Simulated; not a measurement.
All-electron atom: Kr I in [Ar] 3d10 4s1 4p6 4d1 (not the ground configuration).

All-electron calculation, Dirac Kohn-Sham, PBE, spin-unpolarised, spherical densities, point nucleus; open shells are shared between the two j in proportion to 2j + 1. Program: a radial shooting solver on a logarithmic mesh with Libxc functionals.

Energy parts (eV):
part                       energy
total                  -75905.992
kinetic                 77949.466
electron-nucleus      -183123.921
Hartree                 31887.760
exchange-correlation    -2619.296

Orbitals (lengths in bohr, moments of r in powers of bohr; <r^-3> diverges for s and p1/2; r(max) is where P^2 peaks; r(90%) holds 90 % of the orbital's charge):
1s1/2: occ. 2; eigenvalue (eV) -14162.55; <1/r> 36.77; r(90%) 0.0742; r(max) 0.02707
2s1/2: occ. 2; eigenvalue (eV) -1872.467; <1/r> 8.228; r(90%) 0.284; r(max) 0.1543
2p1/2: occ. 2; eigenvalue (eV) -1692.957; <1/r> 8.197; r(90%) 0.257; r(max) 0.1211
2p3/2: occ. 4; eigenvalue (eV) -1639.125; <1/r> 7.911; r(90%) 0.263; <r^-3> 1428; r(max) 0.1245
3s1/2: occ. 2; eigenvalue (eV) -272.7322; <1/r> 2.714; r(90%) 0.788; r(max) 0.4671
3p1/2: occ. 2; eigenvalue (eV) -209.3424; <1/r> 2.599; r(90%) 0.813; r(max) 0.4574
3p3/2: occ. 4; eigenvalue (eV) -201.4214; <1/r> 2.531; r(90%) 0.829; <r^-3> 212.1; r(max) 0.4662
3d3/2: occ. 4; eigenvalue (eV) -90.9702; <1/r> 2.285; r(90%) 0.904; <r^-3> 27.64; r(max) 0.4096
3d5/2: occ. 6; eigenvalue (eV) -89.6652; <1/r> 2.267; r(90%) 0.911; <r^-3> 26.68; r(max) 0.4123
4s1/2: occ. 1; eigenvalue (eV) -30.1589; <1/r> 0.8727; r(90%) 2.26; r(max) 1.326
4p1/2: occ. 2; eigenvalue (eV) -16.1277; <1/r> 0.7367; r(90%) 2.72; r(max) 1.493
4p3/2: occ. 4; eigenvalue (eV) -15.3996; <1/r> 0.7197; r(90%) 2.78; <r^-3> 19.54; r(max) 1.522
4d3/2: occ. 0.4; eigenvalue (eV) -0.6198; <1/r> 0.1915; r(90%) 13.0; <r^-3> 0.1622; r(max) 6.430
4d5/2: occ. 0.6; eigenvalue (eV) -0.6128; <1/r> 0.1886; r(90%) 13.1; <r^-3> 0.1523; r(max) 6.568

The highest occupied level is 4d5/2 at -0.613 eV. Summed over all electrons, <r^2> = 107.5 bohr^2, which gives a Langevin (diamagnetic) susceptibility term of -85.1 x 10^-6 cm^3/mol. The density falls to 0.001 e/bohr^3 at r = 4.03 bohr.

The calculation behind this needed 0.19 s (wall time) on one thread (processor not recorded).
